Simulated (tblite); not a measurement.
Record of a relaxation.

C₆H₁₂BFSe.
Atom-mapped SMILES: `[CH3:1][CH:2]([CH3:3])[C@@H:4]1[CH2:5][Se:6][C@H:7]1[BH:8][F:9]` (hydrogens: H10, H11, H12 on C1; H13 on C2; H14, H15, H16 on C3; H17 on C4; H18, H19 on C5; H20 on C7; H21 on B8)

Computed with GFN2-xTB (tblite), gas phase: L-BFGS steps from a force-field or distance-geometry start until the largest atomic force falls under 0.01 eV/Å. 4 of its 113 geometries are shown.

Step 0: E = -765.2165 eV, largest atomic force 3.457 eV/Å
```
atom  x, y, z in Å  |  force x, y, z in eV/Å
C1     -2.224    0.406    0.079   -0.820   0.267   0.115
C2     -0.930   -0.229   -0.418    0.348  -0.370   0.791
C3     -0.917   -1.729   -0.035   -0.460   0.017  -0.059
C4      0.306    0.492    0.196   -0.353  -0.169   0.194
C5      0.464    1.938   -0.238   -1.021   1.153   0.095
Se6     2.264    1.749   -0.950    0.607   0.711  -0.342
C7      1.654    0.006   -0.364    0.640  -2.273   0.761
B8      2.642   -0.605    0.742    0.661  -2.239  -0.736
F9      3.208   -1.927    0.546   -1.275   3.173   0.505
H10    -2.299    1.470   -0.230    0.082  -0.639   0.256
H11    -3.110   -0.122   -0.358    0.763   0.400   0.401
H12    -2.307    0.358    1.190    0.105   0.012  -0.842
H13    -0.894   -0.149   -1.507    0.112   0.061  -0.003
H14    -1.817   -2.227   -0.468    0.669   0.360   0.395
H15    -0.940   -1.846    1.067    0.026   0.045  -0.705
H16    -0.033   -2.235   -0.435   -0.186   0.144   0.199
H17     0.272    0.442    1.321   -0.062  -0.212  -0.981
H18    -0.226    2.231   -1.064    0.328   0.018   0.701
H19     0.435    2.653    0.614   -0.172  -0.226  -0.706
H20     1.557   -0.667   -1.233   -0.136   0.246   0.170
H21     2.886    0.008    1.720    0.144  -0.479  -0.209
```

Step 37: E = -765.8032 eV, largest atomic force 0.073 eV/Å
```
atom  x, y, z in Å  |  force x, y, z in eV/Å
C1     -2.244    0.432    0.108    0.010   0.001  -0.013
C2     -0.950   -0.226   -0.368    0.016  -0.017  -0.023
C3     -0.915   -1.703    0.022   -0.004  -0.012   0.001
C4      0.275    0.510    0.186    0.001  -0.043  -0.003
C5      0.437    1.949   -0.322   -0.036  -0.051  -0.001
Se6     2.364    1.738   -0.737    0.052   0.041   0.022
C7      1.614   -0.093   -0.284   -0.042  -0.020   0.015
B8      2.639   -0.728    0.713   -0.060   0.028  -0.018
F9      3.554   -1.542    0.231    0.031  -0.018  -0.022
H10    -2.258    1.486   -0.156    0.003   0.031   0.017
H11    -3.102   -0.043   -0.360   -0.011  -0.036   0.016
H12    -2.349    0.346    1.188    0.034  -0.008   0.002
H13    -0.924   -0.168   -1.463    0.057   0.041  -0.020
H14    -1.740   -2.236   -0.443   -0.042   0.017   0.021
H15    -0.990   -1.824    1.100   -0.002   0.041   0.014
H16     0.012   -2.166   -0.307    0.012  -0.014   0.023
H17     0.223    0.504    1.279    0.032  -0.026  -0.012
H18    -0.117    2.150   -1.237   -0.001  -0.001  -0.040
H19     0.248    2.736    0.405   -0.001  -0.026   0.014
H20     1.515   -0.621   -1.236   -0.008   0.049   0.003
H21     2.700   -0.486    1.859   -0.040   0.024   0.003
```

Step 75: E = -765.8226 eV, largest atomic force 0.029 eV/Å
```
atom  x, y, z in Å  |  force x, y, z in eV/Å
C1     -2.220    0.445    0.100   -0.009  -0.002  -0.004
C2     -0.943   -0.246   -0.373   -0.009   0.001   0.002
C3     -0.921   -1.706    0.075   -0.001  -0.005  -0.001
C4      0.280    0.498    0.162    0.000   0.002  -0.002
C5      0.414    1.940   -0.331    0.027   0.011  -0.002
Se6     2.390    1.825   -0.507   -0.003   0.001  -0.004
C7      1.631   -0.056   -0.317    0.002  -0.013   0.006
B8      2.602   -0.783    0.661    0.004  -0.012   0.007
F9      3.614   -1.467    0.168   -0.009  -0.007  -0.012
H10    -2.240    1.482   -0.227   -0.010   0.002   0.001
H11    -3.098   -0.055   -0.301    0.003  -0.024  -0.001
H12    -2.280    0.427    1.186    0.002  -0.009  -0.003
H13    -0.915   -0.217   -1.470    0.004   0.002   0.005
H14    -1.778   -2.238   -0.330   -0.012   0.001   0.003
H15    -0.955   -1.772    1.160   -0.002   0.016   0.002
H16    -0.016   -2.203   -0.267    0.012   0.003   0.006
H17     0.254    0.482    1.255   -0.004   0.010   0.001
H18    -0.020    2.093   -1.319   -0.005   0.017  -0.003
H19     0.086    2.718    0.354   -0.007   0.009   0.002
H20     1.572   -0.453   -1.333    0.012   0.004  -0.011
H21     2.533   -0.698    1.830    0.005  -0.006   0.008
```

Step 112: E = -765.8265 eV, largest atomic force 0.009 eV/Å
```
atom  x, y, z in Å  |  force x, y, z in eV/Å
C1     -2.229    0.428    0.080    0.006  -0.003   0.000
C2     -0.931   -0.240   -0.369    0.009  -0.002  -0.001
C3     -0.881   -1.689    0.111   -0.003   0.000   0.003
C4      0.280    0.528    0.161    0.005  -0.002   0.000
C5      0.412    1.971   -0.329   -0.005  -0.005  -0.001
Se6     2.393    1.864   -0.439   -0.006   0.005   0.000
C7      1.634   -0.021   -0.316    0.002   0.003  -0.001
B8      2.562   -0.842    0.633   -0.002   0.002   0.000
F9      3.510   -1.590    0.107   -0.005   0.001  -0.002
H10    -2.289    1.449   -0.288    0.008   0.002   0.002
H11    -3.087   -0.122   -0.299    0.000  -0.005  -0.001
H12    -2.288    0.448    1.166    0.002  -0.002   0.004
H13    -0.895   -0.232   -1.466    0.001   0.000  -0.003
H14    -1.725   -2.249   -0.283   -0.002   0.000  -0.002
H15    -0.919   -1.727    1.198   -0.008  -0.003   0.004
H16     0.037   -2.175   -0.213   -0.004   0.005   0.000
H17     0.256    0.516    1.255   -0.005   0.003   0.000
H18     0.007    2.121   -1.330    0.001   0.001  -0.001
H19     0.053    2.745    0.345    0.003   0.002  -0.003
H20     1.583   -0.374   -1.349    0.000   0.000   0.002
H21     2.509   -0.793    1.804    0.002  -0.004   0.001
```

Task: Summarise the path.

Result: The energy falls by 58.86 kJ/mol from step 0 to step 112; nine tenths of that is first reached at step 22. It rises by more than 0.2 meV at step 32. The largest force goes from 3.457 to 0.009 eV/Å. Among the bonds B8–F9 changes most, from 1.451 to 1.317 Å; the atoms move by 0.326 Å rms after alignment.

What follows is the cost of the whole relaxation. On one thread of an Arm Neoverse N1, shared host with 64 logical CPUs at a one-minute load of 61, this took 1.6 s.
